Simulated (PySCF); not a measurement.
C3H12Si2.
Numbering: `[CH3:1][CH2:2][CH2:3][SiH2:4][SiH3:5]`

The computed photoelectron lines, unassigned: C 1s: 290.09 (area 1), 290.56 (area 1), 290.66 (area 1) eV; Si 1s: 1845.88 (area 1), 1846.04 (area 1) eV; Si 2p3/2: 106.17 (area 1), 106.34 (area 1) eV.

Theory: delta-SCF UKS SCAN, pcX-2 on the ionised atom, pcseg-1 elsewhere, spin-free X2C in PySCF. Geometry: PBE0-D3(BJ)/def2-SVP, one conformer, isolated molecule.

(1) Which silicon gives which Si 1s line?

(2) Assign the Si 2p3/2 lines to atoms.

## Answers

(1) 1845.88 eV: Si4 (SiH2 silicon); 1846.04 eV: Si5 (SiH3 silicon). The 2 Si 1s values lie within 0.16 eV of each other; Gaussian lines of 0.5 eV full width would blend them into one maximum.

(2) 106.17 eV: Si4 (SiH2 silicon); 106.34 eV: Si5 (SiH3 silicon). The 2 Si 2p3/2 values lie within 0.17 eV of each other.

Bonded neighbours of each site: C1: C and 3 H; C2: 2 C and 2 H; C3: C, 2 H and Si; Si4: C, 2 H and Si; Si5: 3 H and Si.

Problem. What is the C 1s shift of C3 against C1?

Solution. 290.09 − 290.56 = -0.47 eV, or -45 kJ/mol.

The 2p values aren't plain energy differences: one relaxed spin-free 2p hole is combined with a matrix within the shell (ground-state 2p orbital-energy differences and spin–orbit coupling). 2p3/2, the mean of its two sublevels, lies a third of the splitting below the shell's mean and 2p1/2 two thirds above it; the statistical areas are 2:1. 2p1/2 minus 2p3/2 (ligand field included): Si 0.62 eV.

The values belong to the conformer `[CH3:1][CH2:2][CH2:3][SiH2:4][SiH3:5]`: C1–C2–C3–Si4 180°, C2–C3–Si4–Si5 62°.

The PySCF run behind this (17 atoms in its input) took 53 s on one thread (processor not recorded).
